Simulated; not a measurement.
A set of 12 reactions (group exchange), with CCSD(T)/CBS values in kJ/mol:

```
                                                                               reaction     ΔE
                        `[SiH3][O][GeH3]` + `CN1C=C1` → `[GeH3][CH2]N1C=C1` + `O[SiH3]`   51.5
                                    `[SiH3]C[SeH]` + `CBNC` → `CNB(C)[SiH3]` + `C[SeH]`   18.2
                          `N=C([SiH3])[SeH]` + `COB(O)O` → `OB(O)OC[SiH3]` + `N=C[SeH]`   30.4
`[SiH3][GeH2][SiH2][SiH2][GeH3]` + `NCS` → `N[CH2][GeH2][SiH3]` + `S[SiH2][SiH2][GeH3]`  -51.8
          `[SeH][SiH]([SeH])[SeH]` + `[F][GaH2]` → `[F][GaH][SeH]` + `[SeH][SiH2][SeH]`  -43.0
                               `C[SiH](N)[TeH]` + `C=[Se]` → `[Se]=C[TeH]` + `C[SiH2]N`   75.9
                  `N[Si](O)(S)[SeH]` + `F[SiH](F)F` → `F[Si](F)(F)[SeH]` + `N[SiH](O)S`   20.3
                                    `CCC[SiH2]S` + `CCC(C)O` → `CCCCC(O)CC` + `[SiH3]S`   41.2
                                `CB(F)[SeH]` + `[SiH3]BCl` → `[SiH3]B(Cl)[SeH]` + `CBF`  -18.1
            `CO[SiH2][GeH3]` + `[CH3][AlH][CH3]` → `[CH3][AlH][CH2][GeH3]` + `CO[SiH3]`   12.4
                                        `BO[SiH2]C#C` + `N=CO` → `BO[SiH3]` + `C#COC=N`  158.1
                                       `C[SiH](N)[TeH]` + `CI` → `[TeH]CI` + `C[SiH2]N`  112.6
```

Isolated molecules relaxed with PBE0-D4/def2-TZVP; ΔE leaves out vibrations. CCSD(T)/CBS adds triple-zeta CCSD(T) − MP2 to the extrapolated MP2 energy (def2 sets, frozen cores). This one scheme is used for every species. Functionals use def2-TZVPP. B3LYP here is the variant with VWN-RPA as its local correlation; programs differ in this. def2 core potentials past Kr. For Ga, Ge, I, Se, Te outer-core shells are correlated without core-valence functions, which leaves a few kJ/mol of doubt a bond. Scalar relativity is left out up to krypton. One conformer a species, not always the lowest.

Question: Give the mean, mean absolute and largest difference (level minus CCSD(T)/CBS, kJ/mol) for: PBE-D4, r2SCAN-D4, PBE0-D4, ωB97X-V, ωB97M-V, PBE, r2SCAN, PBE0, B3LYP, MP2/def2-TZVPP, CCSD/def2-TZVPP, CCSD(T)/def2-TZVPP, SCS-MP2/def2-QZVPP, MP2/CBS(def2). (Estimate.)

Answer: the program gave:
```
             level  mean  mean absolute  largest
            PBE-D4  -1.8            7.8    -19.7
         r2SCAN-D4  -0.6            5.2    -13.2
           PBE0-D4   0.1            5.3    -13.4
           ωB97X-V  -0.4            3.8    -12.1
           ωB97M-V   0.4            3.1     -7.1
               PBE  -2.7            7.8    -19.8
            r2SCAN  -0.8            5.4    -14.1
              PBE0  -0.8            5.6    -13.6
             B3LYP  -2.2            6.5    -13.7
    MP2/def2-TZVPP  -0.8            2.9     -7.3
   CCSD/def2-TZVPP  -0.8            2.8      5.5
CCSD(T)/def2-TZVPP  -1.4            2.2     -4.4
SCS-MP2/def2-QZVPP  -0.5            3.5      7.5
     MP2/CBS(def2)   0.6            4.1      6.1
```

The largest T1 diagnostic in the set is 0.015, for `[Se]=C[TeH]` (customary mark 0.02).

CCSD(T)/CBS is a level of theory with its own doubt, and the functionals carry their triple-zeta basis error, so these figures describe this set and don't rank the functionals.

Wall times of runs on species here (4 to 24 atoms): PBE-D4/def2-TZVPP single point (46 runs), 0.55 to 6 s each on 2 to 4 threads, plus one NVIDIA H100 GPU for 4 of the runs; r2SCAN-D4/def2-TZVPP single point (46 runs), 1.2 to 8.5 s each on 2 to 4 threads, plus one NVIDIA H100 GPU for 4 of the runs; B97M-V/def2-TZVPP single point (36 runs), 2 to 14 s each on 2 to 4 threads, plus one NVIDIA H100 GPU for 2 of the runs; CCSD(T)/def2-QZVPP single point (7 runs), 5.5 s to 9.2 min each on 2 to 4 threads, plus one NVIDIA H100 GPU for 4 of the runs; PBE0-D4/def2-TZVP relaxation (46 runs), 2.4 s to 2.7 min each on 2 to 4 threads, plus one NVIDIA H100 GPU for 5 of the runs; PBE0-D4/def2-TZVP vibrational analysis (34 runs), 11 s to 4.3 min each on 2 to 4 threads. They ran on various AMD EPYC, Arm Neoverse and Intel Xeon processors (where recorded). Some hosts and some GPUs were shared, and the program was a development build.
